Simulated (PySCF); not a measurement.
**Nuclear repulsion and electron count by hand**

System: CH$_{2}$NO, charge -1, singlet, at a GFN2-xTB geometry (a state made from the parent by changing its charge). Level: DF-HF/6-311++G** in PySCF. Sums are taken with unrounded values, so a last digit can differ.

Coordinates (Å):

```
atom         x         y         z
----  --------  --------  --------
N1     0.89462  -0.77001  -0.05385
C2    -0.27414  -0.22066   0.04968
O3    -0.64359   0.97086   0.00844
H4     1.60646  -0.03988  -0.19428
H5    -1.07525  -1.01305   0.20559
```

Task: Work out the nuclear repulsion energy and the numbers of alpha and beta electrons.

Result: In atomic units each pair adds Z_i Z_j / r_ij, with r in bohr (1 bohr = 0.529177 Å).
| pair | r (Å) | r (bohr) | Z_i Z_j | term (Eh) |
|---|---|---|---|---|
| N1-C2 | 1.2956 | 2.4483 | 42 | 17.1549 |
| N1-O3 | 2.3239 | 4.3916 | 56 | 12.7517 |
| N1-H4 | 1.0293 | 1.9452 | 7 | 3.5987 |
| N1-H5 | 2.0017 | 3.7826 | 7 | 1.8506 |
| C2-O3 | 1.2482 | 2.3587 | 48 | 20.3503 |
| C2-H4 | 1.9050 | 3.5998 | 6 | 1.6667 |
| C2-H5 | 1.1375 | 2.1496 | 6 | 2.7912 |
| O3-H4 | 2.4750 | 4.6770 | 8 | 1.7105 |
| O3-H5 | 2.0399 | 3.8548 | 8 | 2.0753 |
| H4-H5 | 2.8807 | 5.4438 | 1 | 0.1837 |
The sum is 64.1337 Eh; PySCF gives 64.1337 Eh. The atomic numbers add up to 23, so at charge -1 there are 24 electrons; multiplicity 1 means 0 unpaired, so 12 alpha and 12 beta.
